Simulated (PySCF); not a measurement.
Gas-phase reaction: 3 Ge(CH3)4 + 2 NH ⇌ Ge3H8 + 2 NH3 + 3 C4H8 (1-butene)

Energies from PySCF, thermal terms from the rigid-rotor harmonic-oscillator model, ideal gas at 1 bar. † marks an energy on the PBE0/def2-TZVP geometry and frequencies; other levels use their own. MP2 freezes the core. 6-31G* has spherical d functions here. Open shells (unrestricted): NH (multiplicity 3); the rest are closed-shell singlets. B3LYP is the form with VWN-RPA correlation. Ge: all electrons, no relativistic terms. MP2 isn't extrapolated to the basis-set limit.

```
level               ΔH°(298 K), kJ
------------------  --------------
B3LYP/6-31G*                  -279
B3LYP/def2-TZVP†              -291
HF/6-31G*                       20
HF/def2-TZVP†                   10
M06-2X/def2-TZVP†             -193
MP2/def2-SVP†                  ___
MP2/def2-TZVPP†                ___
PBE/def2-TZVP†                -309
PBE0/def2-TZVP                -244
r2SCAN/def2-TZVP†              ___
ωB97X-V/def2-TZVP†             ___
```

Question: Fill in the missing entries.

Answer: 
- MP2/def2-SVP†, ΔH°(298 K), kJ: -255
- MP2/def2-TZVPP†, ΔH°(298 K), kJ: -196
- r2SCAN/def2-TZVP†, ΔH°(298 K), kJ: -218
- ωB97X-V/def2-TZVP†, ΔH°(298 K), kJ: -230
